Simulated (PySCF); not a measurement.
C4H5Si, charge +1, singlet, geometry from GFN2-xTB (a state made from the parent by changing its charge), atoms displaced at random by about 0.03 Å a coordinate; PBE/6-31G, gradient by finite differences in PySCF.

The PySCF input:
```python
from pyscf import gto, scf, dft

mol = gto.Mole()
mol.atom = '''
    C    -0.62466517   -1.32551051   -0.04461056
    C     0.69308352   -1.15087507   -0.16886200
    Si    0.98472448    0.74342824   -0.10178383
    C    -0.82530889    1.07789665    0.20685526
    C    -1.51703675   -0.12589569    0.19977354
    H    -1.08727463   -2.30777955   -0.01698928
    H     1.46999321   -1.84638795   -0.39678030
    H     2.13272273    1.61840934   -0.22742195
    H    -1.31765227    1.93926701    0.36287775
    H    -2.43027708   -0.32574873    0.34446769
'''
mol.basis = '6-31g'
mol.charge = 1
mol.verbose = 4
mol.build()

mf = dft.RKS(mol)
mf.xc = 'pbe'
mf.conv_tol = 1e-11
mf.kernel()
scan, done = mf.as_scanner(), []
scan.scf_summary = {}
def energy(d):
    c = mol.atom_coords()
    c[9, 2] += d
    e = scan(mol.set_geom_(c, unit='Bohr', inplace=False))
    done.append(scan.converged)
    return e
h = 1e-3
fd = (energy(h) - energy(-h)) / (2 * h)
print('dE/dx =', fd)
```

It wrote (shortened):

```
PySCF version 2.14.0

[INPUT] verbose = 4
[INPUT] num. atoms = 10
[INPUT] num. electrons = 42
[INPUT] charge = 1
[INPUT] spin (= nelec alpha-beta = 2S) = 0
[INPUT] symmetry False subgroup None
[INPUT] Mole.unit = angstrom
[INPUT] Symbol           X                Y                Z      unit          X                Y                Z       unit  Magmom
[...]
nuclear repulsion = 190.438358876265
number of shells = 37
number of NR pGTOs = 154
number of NR cGTOs = 59
basis = 6-31g
ecp = {}

******** <class 'pyscf.dft.rks.RKS'> ********
method = RKS
initial guess = minao
damping factor = 0
level_shift factor = 0
DIIS = <class 'pyscf.scf.diis.CDIIS'>
diis_start_cycle = 1
diis_space = 8
diis_damp = 0
SCF conv_tol = 1e-11
SCF conv_tol_grad = None
SCF max_cycles = 50
direct_scf = True
direct_scf_tol = 1e-13
XC library pyscf.dft.libxc version 7.1.2
    S. Lehtola, C. Steigemann, M. J. T. Oliveira, and M. A. L. Marques,  SoftwareX 7, 1–5 (2018)
XC functionals = pbe
    J. P. Perdew, K. Burke, and M. Ernzerhof,  Phys. Rev. Lett. 77, 3865 (1996)
    J. P. Perdew, K. Burke, and M. Ernzerhof,  Phys. Rev. Lett. 78, 1396 (1997)
    J. P. Perdew, K. Burke, and M. Ernzerhof,  Phys. Rev. Lett. 77, 3865 (1996)
    J. P. Perdew, K. Burke, and M. Ernzerhof,  Phys. Rev. Lett. 78, 1396 (1997)
radial grids:
    Treutler-Ahlrichs [JCP 102, 346 (1995); DOI:10.1063/1.469408] (M4) radial grids

becke partition: Becke, JCP 88, 2547 (1988); DOI:10.1063/1.454033
pruning grids: <function nwchem_prune>
grids dens level: 3
symmetrized grids: False
atomic radii adjust function: <function treutler_atomic_radii_adjust>
small_rho_cutoff = 0
Set gradient conv threshold to 3.16228e-06
Initial guess from minao.
tot grids = 124696
init E= -444.894047364033
[...]
cycle= 1 E= -444.02506090912  delta_E= 0.869  |g|= 0.473  |ddm|= 3.19
[...]
cycle= 2 E= -443.259350804261  delta_E= 0.766  |g|= 1.29  |ddm|= 2.59
[...]
cycle= 3 E= -444.098223296441  delta_E= -0.839  |g|= 0.143  |ddm|= 2.41
[...]
cycle= 4 E= -444.106458066843  delta_E= -0.00823  |g|= 0.0616  |ddm|= 0.295
[...]
cycle= 5 E= -444.106031677518  delta_E= 0.000426  |g|= 0.0693  |ddm|= 0.124
[...]
cycle= 6 E= -444.107629661941  delta_E= -0.0016  |g|= 0.00763  |ddm|= 0.0817
[...]
cycle= 7 E= -444.107634825353  delta_E= -5.16e-06  |g|= 0.00709  |ddm|= 0.0177
[...]
cycle= 8 E= -444.107650344311  delta_E= -1.55e-05  |g|= 0.00141  |ddm|= 0.0102
[...]
cycle= 9 E= -444.107650909545  delta_E= -5.65e-07  |g|= 0.000495  |ddm|= 0.00208
[...]
[...]
converged SCF energy = -444.107650989976
converged SCF energy = -444.107674996129
[...]
   7 H      1.469993210000  -1.846387950000  -0.396780300000 AA    2.777884571870  -3.489167545197  -0.749806098623 Bohr
   8 H      2.132722730000   1.618409340000  -0.227421950000 AA    4.030261859335   3.058350410038  -0.429765200215 Bohr
   9 H     -1.317652270000   1.939267010000   0.362877750000 AA   -2.490001917711   3.664683531304   0.685739564198 Bohr
  10 H     -2.430277080000  -0.325748730000   0.343938512789 AA   -4.592558088008  -0.615575885125   0.649949592862 Bohr

******** <class 'pyscf.scf.hf.RKS_Scanner'> ********
method = RKS_Scanner
initial guess = minao
damping factor = 0
level_shift factor = 0
DIIS = <class 'pyscf.scf.diis.CDIIS'>
diis_start_cycle = 1
diis_space = 8
diis_damp = 0
SCF conv_tol = 1e-11
SCF conv_tol_grad = None
SCF max_cycles = 50
direct_scf = True
direct_scf_tol = 1e-13
XC library pyscf.dft.libxc version 7.1.2
    S. Lehtola, C. Steigemann, M. J. T. Oliveira, and M. A. L. Marques,  SoftwareX 7, 1–5 (2018)
XC functionals = pbe
    J. P. Perdew, K. Burke, and M. Ernzerhof,  Phys. Rev. Lett. 77, 3865 (1996)
    J. P. Perdew, K. Burke, and M. Ernzerhof,  Phys. Rev. Lett. 78, 1396 (1997)
    J. P. Perdew, K. Burke, and M. Ernzerhof,  Phys. Rev. Lett. 77, 3865 (1996)
    J. P. Perdew, K. Burke, and M. Ernzerhof,  Phys. Rev. Lett. 78, 1396 (1997)
radial grids:
    Treutler-Ahlrichs [JCP 102, 346 (1995); DOI:10.1063/1.469408] (M4) radial grids

becke partition: Becke, JCP 88, 2547 (1988); DOI:10.1063/1.454033
pruning grids: <function nwchem_prune>
grids dens level: 3
symmetrized grids: False
atomic radii adjust function: <function treutler_atomic_radii_adjust>
small_rho_cutoff = 0
Set gradient conv threshold to 3.16228e-06
tot grids = 124696
init E= -444.10769212553
[...]
cycle= 1 E= -444.107627016019  delta_E= 6.51e-05  |g|= 8.06e-05  |ddm|= 0.000968
[...]
cycle= 2 E= -444.107626997099  delta_E= 1.89e-08  |g|= 0.000251  |ddm|= 0.000469
[...]
cycle= 3 E= -444.107627018561  delta_E= -2.15e-08  |g|= 3.02e-05  |ddm|= 0.000313
[...]
cycle= 4 E= -444.107627018759  delta_E= -1.98e-10  |g|= 1.89e-05  |ddm|= 5.92e-05
[...]
cycle= 5 E= -444.10762701886  delta_E= -1.01e-10  |g|= 5.21e-06  |ddm|= 2.32e-05
[...]
cycle= 6 E= -444.107627018869  delta_E= -8.98e-12  |g|= 1.28e-06  |ddm|= 7.09e-06
[...]
Extra cycle  E= -444.107627018864  delta_E= 4.77e-12  |g|= 4e-06  |ddm|= 6.23e-06
converged SCF energy = -444.107627018864
dE/dx = -0.02398863247776717
```
